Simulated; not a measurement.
Task: Ionisation ladder of fermium, from Fm53+ to Fm55+. Each ion is in the ground configuration listed by NIST, and IE = E(next ion) - E(this ion). Calculated with a radial shooting solver on a logarithmic mesh with Libxc functionals: scalar-relativistic Kohn-Sham, PBE, spin-polarised, spherical densities, finite nucleus; open shells are filled with parallel spins first (spin-orbit coupling, left out, can overturn this in heavy ions); Fermi nuclear charge, rms radius 5.89 fm (estimated from 0.836 A^(1/3) + 0.57 fm).

| species | configuration | IE, Delta-SCF (eV) | -e(HOMO) (eV) | HOMO | <r> HOMO (bohr) |
|---|---|---|---|---|---|
| Fm53+ | [Kr] 4d10 4f1 | ? | 2938.6 | 4f up | 0.261 |
| Fm54+ | [Kr] 4d10 | 3441.3 | 3404.4 | 4d | 0.282 |
| Fm55+ | [Kr] 4d9 | 3521.2 | 3484.1 | 4d down | 0.280 |

Estimate the withheld Delta-SCF values.

Result: Fm53+: 2980.6 eV (NIST 2950).

Run times: 4 timed runs behind this took 0.18 to 3.2 s of wall time each, on one thread (processor not recorded).
